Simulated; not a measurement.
Question: Bk96+, 1 electrons, occupied as 1s1. Method: scalar-relativistic Kohn-Sham, r2SCAN, spin-polarised, spherical densities, finite nucleus; open shells are filled with parallel spins first (spin-orbit coupling, left out, can overturn this in heavy ions); meta-GGA in the generalised Kohn-Sham scheme; Fermi nuclear charge, rms radius 5.82 fm (estimated from 0.836 A^(1/3) + 0.57 fm); computed with a radial shooting solver on a logarithmic mesh with Libxc functionals. Some entries of the table are withheld. Estimate them.

| orbital | occ. | eigenvalue (hartree) | r(max) (bohr) |
|---|---|---|---|
| 1s up | 1 | -5478.037 | (1) |
| 2s up | 0 | (2) | 0.04274 |
| 2p up | 0 | -1239.175 | (3) |

Answer: 
(1) 1s up r(max) (bohr): 0.007304
(2) 2s up eigenvalue (hartree): -1404.613
(3) 2p up r(max) (bohr): 0.03636

Time and hardware: the calculation behind this took 0.03 s of wall time on one thread of Arm Neoverse V2. The host was shared, so the time is rough.
